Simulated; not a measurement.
**Nudged elastic band run: ClF₄H₃SW**

Input:

```yaml
crystal:
  periodic: [false, false, false]
  atoms:
    - { symbol: W, position_ang: [0.11457, -0.000354, -0.018217] }
    - { symbol: Cl, position_ang: [0.324293, -1.197349, 1.996815] }
    - { symbol: F, position_ang: [1.964725, -0.311075, -0.093267] }
    - { symbol: F, position_ang: [0.164855, 1.589509, -1.027954] }
    - { symbol: F, position_ang: [-1.353795, 0.867077, 0.747938] }
    - { symbol: H, position_ang: [-1.055891, -1.201043, -0.004224] }
    - { symbol: F, position_ang: [0.118132, -0.795122, -1.706754] }
    - { symbol: S, position_ang: [1.270975, 2.085509, 1.696645] }
    - { symbol: H, position_ang: [2.512545, 1.98509, 1.165079] }
    - { symbol: H, position_ang: [1.591091, 1.312158, 2.76094] }
basis:
  gaussian: { orbitals: def2-SVP }
hamiltonian:
  xc: b3lyp
  dispersion: d4
neb:
  order_check: false
  images: 9
  f_tol: 0.05
  max_iterations: 51
  final_atoms:
    - { symbol: W, position_ang: [0.33653351, 0.28879878, -0.35534791] }
    - { symbol: Cl, position_ang: [-0.64381735, 0.34291761, 3.37594731] }
    - { symbol: F, position_ang: [1.94110405, -0.40699298, -1.01641435] }
    - { symbol: F, position_ang: [-0.67423979, 1.79952576, 0.06522714] }
    - { symbol: F, position_ang: [-1.23146802, -0.66375207, -0.03717836] }
    - { symbol: H, position_ang: [0.77086704, -0.84155756, 0.82151852] }
    - { symbol: F, position_ang: [-0.06944707, 0.24074377, -2.1864562] }
    - { symbol: S, position_ang: [1.84725249, 1.63425823, 0.91095695] }
    - { symbol: H, position_ang: [2.96395563, 0.87957207, 0.78009323] }
    - { symbol: H, position_ang: [0.41075952, 1.06088639, 3.15865468] }
  initial_path:
    images:
      - { positions_ang: [[0.11457, -0.000354, -0.018217], [0.324293, -1.197349, 1.996815], [1.964725, -0.311075, -0.093267], [0.164855, 1.589509, -1.027954], [-1.353795, 0.867077, 0.747938], [-1.055891, -1.201043, -0.004224], [0.118132, -0.795122, -1.706754], [1.270975, 2.085509, 1.696645], [2.512545, 1.98509, 1.165079], [1.591091, 1.312158, 2.76094]] }
      - { positions_ang: [[0.08395837, 0.00270052, -0.0085597], [0.27901623, -0.95402128, 2.15078579], [1.93348307, -0.25611065, -0.08699498], [0.13437869, 1.64444888, -0.81744806], [-1.46013432, 0.70687968, 0.62275958], [-0.86188653, -1.30171862, 0.00365625], [0.06838936, -0.63370413, -1.72893011], [1.38480156, 2.03405299, 1.51577724], [2.58412629, 1.82279813, 1.22762534], [1.50536727, 1.26907448, 2.63832964]] }
      - { positions_ang: [[0.05334675, 0.00575504, 0.0010976], [0.23373947, -0.71069356, 2.30475659], [1.90224113, -0.20114629, -0.08072297], [0.10390239, 1.69938875, -0.60694211], [-1.56647364, 0.54668237, 0.49758116], [-0.66788206, -1.40239424, 0.01153649], [0.01864672, -0.47228625, -1.75110621], [1.49862812, 1.98259698, 1.33490949], [2.65570758, 1.66050626, 1.29017167], [1.41964354, 1.22599095, 2.51571929]] }
      - { positions_ang: [[0.02273512, 0.00880956, 0.0107549], [0.1884627, -0.46736584, 2.45872738], [1.8709992, -0.14618194, -0.07445095], [0.07342608, 1.75432863, -0.39643617], [-1.67281296, 0.38648505, 0.37240275], [-0.47387759, -1.50306986, 0.01941674], [-0.03109592, -0.31086838, -1.77328232], [1.61245469, 1.93114097, 1.15404173], [2.72728886, 1.49821439, 1.35271801], [1.33391981, 1.18290743, 2.39310893]] }
      - { positions_ang: [[-0.00787651, 0.01186408, 0.0204122], [0.14318593, -0.22403812, 2.61269818], [1.83975726, -0.09121759, -0.06817893], [0.04294977, 1.80926851, -0.18593023], [-1.77915227, 0.22628774, 0.24722433], [-0.27987311, -1.60374548, 0.02729699], [-0.08083856, -0.14945051, -1.79545842], [1.72628125, 1.87968495, 0.97317397], [2.79887015, 1.33592252, 1.41526435], [1.24819608, 1.1398239, 2.27049857]] }
      - { positions_ang: [[-0.03848813, 0.01491859, 0.0300695], [0.09790916, 0.01928961, 2.76666897], [1.80851533, -0.03625324, -0.06190691], [0.01247346, 1.86420839, 0.02457571], [-1.88549159, 0.06609042, 0.12204591], [-0.08586864, -1.7044211, 0.03517723], [-0.1305812, 0.01196736, -1.81763453], [1.84010781, 1.82822894, 0.79230621], [2.87045144, 1.17363065, 1.47781068], [1.16247235, 1.09674038, 2.14788822]] }
      - { positions_ang: [[0.0365162, 0.06969463, -0.04701398], [-0.05043614, 0.08401521, 2.88852464], [1.83503307, -0.11040118, -0.2528084], [-0.12486919, 1.85127186, 0.032706], [-1.75468688, -0.07987807, 0.09020106], [0.08547849, -1.5318484, 0.19244549], [-0.11835437, 0.05772264, -1.89139886], [1.84153675, 1.7894348, 0.81603636], [2.88915228, 1.11481893, 1.33826719], [1.01212979, 1.08956958, 2.35004151]] }
      - { positions_ang: [[0.11152053, 0.12447067, -0.12409747], [-0.19878144, 0.14874081, 3.0103803], [1.86155082, -0.18454913, -0.44370989], [-0.26221184, 1.83833533, 0.04083629], [-1.62388216, -0.22584657, 0.0583562], [0.25682563, -1.35927569, 0.34971375], [-0.10612755, 0.10347792, -1.9651632], [1.84296568, 1.75064066, 0.83976651], [2.90785312, 1.05600722, 1.1987237], [0.86178722, 1.08239878, 2.5521948]] }
      - { positions_ang: [[0.18652486, 0.17924671, -0.20118095], [-0.34712675, 0.21346641, 3.13223597], [1.88806856, -0.25869708, -0.63461138], [-0.39955449, 1.82539881, 0.04896657], [-1.49307745, -0.37181507, 0.02651135], [0.42817276, -1.18670298, 0.50698201], [-0.09390072, 0.1492332, -2.03892753], [1.84439462, 1.71184652, 0.86349666], [2.92655396, 0.9971955, 1.05918021], [0.71144465, 1.07522799, 2.75434809]] }
      - { positions_ang: [[0.26152918, 0.23402274, -0.27826443], [-0.49547205, 0.27819201, 3.25409164], [1.9145863, -0.33284503, -0.82551287], [-0.53689714, 1.81246228, 0.05709686], [-1.36227273, -0.51778357, -0.00533351], [0.5995199, -1.01413027, 0.66425026], [-0.0816739, 0.19498848, -2.11269187], [1.84582355, 1.67305237, 0.8872268], [2.9452548, 0.93838379, 0.91963672], [0.56110209, 1.06805719, 2.95650139]] }
      - { positions_ang: [[0.33653351, 0.28879878, -0.35534791], [-0.64381735, 0.34291761, 3.37594731], [1.94110405, -0.40699298, -1.01641435], [-0.67423979, 1.79952576, 0.06522714], [-1.23146802, -0.66375207, -0.03717836], [0.77086704, -0.84155756, 0.82151852], [-0.06944707, 0.24074377, -2.1864562], [1.84725249, 1.63425823, 0.91095695], [2.96395563, 0.87957207, 0.78009323], [0.41075952, 1.06088639, 3.15865468]] }
```

Run as:

```bash
$ dft run input.yaml --threads 4 --pin off --max-ram 5120MiB --backend cpu --events-out ev --progress --plain --runs-dir out
```

Output, in part (warnings, iteration lines, the closing report on the highest movable image, with atoms numbered from 0):

```
NEB end point (image 0): max|allowed force component| = 1.518e-2 eV/Å (the criterion of neb.relax_end_points is 1.000e-2)
NEB end point (image 10): max|allowed force component| = 1.831e-2 eV/Å (the criterion of neb.relax_end_points is 1.000e-2)
NEB iter   1: max|band force component| = 6.119e0 eV/Å  barrier→ = 6.4354 eV  barrier← = 5.8971 eV  Δτ_max = 0.2000 Å  (383 SCF iters)
NEB iter   2: max|band force component| = 3.248e0 eV/Å  barrier→ = 3.8745 eV  barrier← = 3.3362 eV  Δτ_max = 0.2000 Å  (401 SCF iters)
NEB iter   3: max|band force component| = 1.925e0 eV/Å  barrier→ = 2.3129 eV  barrier← = 1.7746 eV  Δτ_max = 0.2000 Å  (353 SCF iters)
NEB iter   4: max|band force component| = 1.292e0 eV/Å  barrier→ = 1.5362 eV  barrier← = 0.9979 eV  Δτ_max = 0.1951 Å  (368 SCF iters)
NEB iter   5: max|band force component| = 8.051e-1 eV/Å  barrier→ = 1.1568 eV  barrier← = 0.6185 eV  Δτ_max = 0.2000 Å  (331 SCF iters)
NEB iter   6: max|band force component| = 1.248e0 eV/Å  barrier→ = 1.0705 eV  barrier← = 0.5322 eV  Δτ_max = 0.1014 Å  (340 SCF iters)
NEB iter   7: max|band force component| = 1.034e0 eV/Å  barrier→ = 1.0350 eV  barrier← = 0.4967 eV  Δτ_max = 0.1011 Å  (333 SCF iters)
NEB iter   8: max|band force component| = 4.211e-1 eV/Å  barrier→ = 1.0010 eV  barrier← = 0.4627 eV  CI = image 7  Δτ_max = 0.2000 Å  (332 SCF iters)
NEB iter   9: max|band force component| = 1.073e0 eV/Å  barrier→ = 0.9600 eV  barrier← = 0.4217 eV  CI = image 7  Δτ_max = 0.1026 Å  (341 SCF iters)
NEB iter  10: max|band force component| = 6.924e-1 eV/Å  barrier→ = 0.9301 eV  barrier← = 0.3918 eV  CI = image 7  Δτ_max = 0.1006 Å  (323 SCF iters)
NEB iter  11: max|band force component| = 2.049e-1 eV/Å  barrier→ = 0.8966 eV  barrier← = 0.3583 eV  CI = image 7  Δτ_max = 0.2000 Å  (313 SCF iters)
NEB iter  12: max|band force component| = 6.665e-1 eV/Å  barrier→ = 0.8354 eV  barrier← = 0.2971 eV  CI = image 7  Δτ_max = 0.1023 Å  (340 SCF iters)
NEB iter  13: max|band force component| = 2.849e-1 eV/Å  barrier→ = 0.8094 eV  barrier← = 0.2711 eV  CI = image 7  Δτ_max = 0.2000 Å  (315 SCF iters)
NEB iter  14: max|band force component| = 3.663e-1 eV/Å  barrier→ = 0.7950 eV  barrier← = 0.2567 eV  CI = image 7  Δτ_max = 0.1007 Å  (323 SCF iters)
NEB iter  15: max|band force component| = 2.883e-1 eV/Å  barrier→ = 0.7932 eV  barrier← = 0.2549 eV  CI = image 7  Δτ_max = 0.1004 Å  (319 SCF iters)
NEB iter  16: max|band force component| = 1.967e-1 eV/Å  barrier→ = 0.7931 eV  barrier← = 0.2548 eV  CI = image 7  Δτ_max = 0.1001 Å  (314 SCF iters)
NEB iter  17: max|band force component| = 1.584e-1 eV/Å  barrier→ = 0.7915 eV  barrier← = 0.2532 eV  CI = image 7  Δτ_max = 0.1000 Å  (318 SCF iters)
NEB iter  18: max|band force component| = 1.298e-1 eV/Å  barrier→ = 0.7910 eV  barrier← = 0.2527 eV  CI = image 7  Δτ_max = 0.1000 Å  (319 SCF iters)
NEB iter  19: max|band force component| = 1.235e-1 eV/Å  barrier→ = 0.7907 eV  barrier← = 0.2524 eV  CI = image 7  Δτ_max = 0.0999 Å  (317 SCF iters)
NEB iter  20: max|band force component| = 7.934e-2 eV/Å  barrier→ = 0.7906 eV  barrier← = 0.2523 eV  CI = image 7  Δτ_max = 0.1002 Å  (320 SCF iters)
NEB iter  21: max|band force component| = 1.200e-1 eV/Å  barrier→ = 0.7906 eV  barrier← = 0.2523 eV  CI = image 7  Δτ_max = 0.0501 Å  (309 SCF iters)
NEB iter  22: max|band force component| = 1.026e-1 eV/Å  barrier→ = 0.7906 eV  barrier← = 0.2523 eV  CI = image 7  Δτ_max = 0.0502 Å  (314 SCF iters)
NEB iter  23: max|band force component| = 7.378e-2 eV/Å  barrier→ = 0.7906 eV  barrier← = 0.2523 eV  CI = image 7  Δτ_max = 0.0502 Å  (308 SCF iters)
NEB iter  24: max|band force component| = 8.915e-2 eV/Å  barrier→ = 0.7906 eV  barrier← = 0.2523 eV  CI = image 7  Δτ_max = 0.0250 Å  (310 SCF iters)
NEB iter  25: max|band force component| = 5.658e-2 eV/Å  barrier→ = 0.7906 eV  barrier← = 0.2523 eV  CI = image 7  Δτ_max = 0.0250 Å  (314 SCF iters)
NEB iter  26: max|band force component| = 4.755e-2 eV/Å  barrier→ = 0.7906 eV  barrier← = 0.2523 eV  CI = image 7  Δτ_max = 0.0000 Å  (606 SCF iters)
Total energy: -36090.93559035 eV, -1326.3174196306 hartree
Atom 0 at     0.085767     0.203412     0.024212 Å, force    -0.000053    -0.000436    -0.000531 eV/Å
Atom 1 at     0.487157    -0.022178     2.788883 Å, force     0.000916     0.001499    -0.000675 eV/Å
Atom 2 at     1.575101    -0.906548     0.203831 Å, force     0.000521    -0.000372     0.000095 eV/Å
Atom 3 at    -1.029007     1.476038     0.794049 Å, force    -0.000279     0.000833     0.000606 eV/Å
Atom 4 at    -1.458097    -0.138767    -0.985559 Å, force     0.000381     0.000067     0.000259 eV/Å
Atom 5 at    -0.571619    -1.153317     0.784353 Å, force     0.000161     0.000259    -0.000043 eV/Å
Atom 6 at     0.783754     0.397721    -1.692682 Å, force     0.000097    -0.000045    -0.000149 eV/Å
Atom 7 at     1.684998     2.034888     0.782964 Å, force    -0.000552    -0.000192     0.000148 eV/Å
Atom 8 at     2.829224     1.373842     0.483222 Å, force    -0.000122    -0.000100    -0.000170 eV/Å
Atom 9 at     1.264221     1.069309     2.333727 Å, force    -0.001070    -0.001514     0.000461 eV/Å
Dipole moment:     0.298255     0.001357     0.268879 e Å
```

The run converged. The profile has 4 maxima (images 3, 5, 7, 9) with wells between them (images 4, 6, 8): this band takes more than one step, which may be the mechanism or a detour left from its start path. A structure lower than the first end lies on the path between it and the top, so the climb from that side starts below the end, which may itself be a saddle point or a shallow side well. A vibrational analysis at the climbing image gives one clearly imaginary mode, 186i cm⁻¹: a first-order saddle point. The orbitals stay closed-shell, which can raise the energy where a bond breaks towards radicals; this wasn't checked here.

Final band (atoms are numbered from 1 in the order of the input):

```
image  path coordinate (Å)  energy (eV)  W1–Cl2 (Å)  S8–H10 (Å)  Cl2–H10 (Å)
    0                 0.00         0.00        2.35        1.35         2.91
    1                 1.68         0.01        2.36        1.35         3.23
    2                 3.36         0.26        2.34        1.35         3.99
    3                 5.03         0.30        2.32        1.35         3.63
    4                 6.71         0.07        2.34        1.35         3.03
    5                 8.37         0.32        2.30        1.35         3.70
    6                10.04        -0.01        2.36        1.35         2.95
    7                11.70         0.79        2.80        1.87         1.42
    8                13.82         0.66        3.81        3.55         1.29
    9                15.93         0.67        4.18        2.83         1.29
   10                18.05         0.54        3.86        2.73         1.29
```

Time of the run: 15 min on 4 threads of Arm Neoverse V1, on a shared host, peak memory 0.49 GiB.
